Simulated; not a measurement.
Polarisabilities and homonuclear dispersion coefficients (atomic units). Code: a radial shooting solver on a logarithmic mesh with Libxc functionals. Model: non-relativistic Kohn-Sham, LDA (Slater exchange, Perdew-Wang correlation), spin-polarised, spherical densities, point nucleus; open shells are filled with parallel spins first (spin-orbit coupling, left out, can overturn this in heavy ions). Response by self-consistent Sternheimer equations with the Hartree and adiabatic LDA kernel. For heavy and open-shell atoms this level of theory can miss by tens of per cent. "Uncoupled" leaves out the induced potential. Quadrupole and octupole values are given only where no p, d or f shell is open. The Sternheimer factor gamma scales a distant field gradient at the nucleus by 1 - gamma.

\begin{tabular}{lrrrrrrrrr}
species & configuration & alpha1 (bohr^3) & alpha1, uncoupled & alpha2 (bohr^5) & alpha3 (bohr^7) & C6 & C8 & Sternheimer gamma & recommended alpha1 \\ \hline
Al+ & [Ne] 3s2 & 23.48 & 40.45 & 126.4 & 1085 & 117.0 & 3844 & -0.739 & - \\
Nb & [Kr] 4d4 5s1 & 92.79 & 160.1 & - & - & 1032 & - & - & 98 +/- 8 \\
Rh+ & [Kr] 4d8 & 13.42 & 20.47 & - & - & 83.35 & - & - & - \\
N+ & [He] 2s2 2p2 & 3.890 & 5.568 & - & - & 8.416 & - & - & - \\
Ti+ & [Ar] 3d2 4s1 & 43.72 & 60.32 & - & - & 269.6 & - & - & - \\
Cl & [Ne] 3s2 3p5 & 15.81 & 23.73 & - & - & 100.5 & - & - & 14.6 +/- 0.1 \\
V & [Ar] 3d3 4s2 & 85.09 & 160.1 & - & - & 896.5 & - & - & 87 +/- 10 \\
\end{tabular}

Recommended values: Schwerdtfeger and Nagle, table of static dipole polarisabilities (2023 update), measured or computed.

Beside tabulated values, note that relativity, absent from the non-relativistic runs, is large for the heavy elements.

Cost: 7 timed runs behind this needed 0.21 to 1.1 s of wall time each (median 0.58 s), on one thread (processor not recorded).
